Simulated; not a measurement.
Rf2+, configuration [Rn] 5f14 7s2 (the NIST ground configuration). Calculated with a radial shooting solver on a logarithmic mesh with Libxc functionals: non-relativistic Kohn-Sham, r2SCAN, spin-polarised, spherical densities, point nucleus; meta-GGA in the generalised Kohn-Sham scheme; relativity is left out, which matters for an element this heavy.

Local quantities along the radius. ELF = 1/(1 + alpha^2) is the electron localisation function; alpha = (tau - tau_W)/tau_unif compares the Pauli kinetic energy density with that of the uniform gas (summed over spins).

```
   r/bohr * ELF (the largest magnitude, 1, reaches the edge; | marks zero)
 0.001465 |                                                      *
 0.002002 |                                                      *
 0.002757 |                                                      *
 0.003796 |                                                      *
 0.005186 |                                                      *
 0.007142 |                                                     *
 0.009757 |                                                 *
  0.01344 |                                    *
   0.0185 |                   *
  0.02528 |                     *
  0.03481 |                                   *
  0.04756 |                                    *
  0.06549 |                      *
  0.09019 |                          *
   0.1232 |                                   *
   0.1697 |                    *
   0.2337 |                               *
   0.3192 |                                    *
   0.4396 |            *
   0.6006 |                                    *
   0.8271 |                              *
    1.139 |                     *
    1.556 |                              *
    2.143 |           *
    2.951 |           *
    4.032 |                                                   *
    5.552 |                                                      *
    7.585 |                                                      *
```

On this mesh the ELF has minima near r = 0.022, 0.077, 0.17, 0.44, 1.1, 2.5 bohr, which separate the shells, and maxima near 0.041 (0.70), 0.12 (0.66), 0.27 (0.71), 0.70 (0.69), 1.6 (0.56).

Run time: the run behind this took 0.31 s of wall time on one thread (processor not recorded).
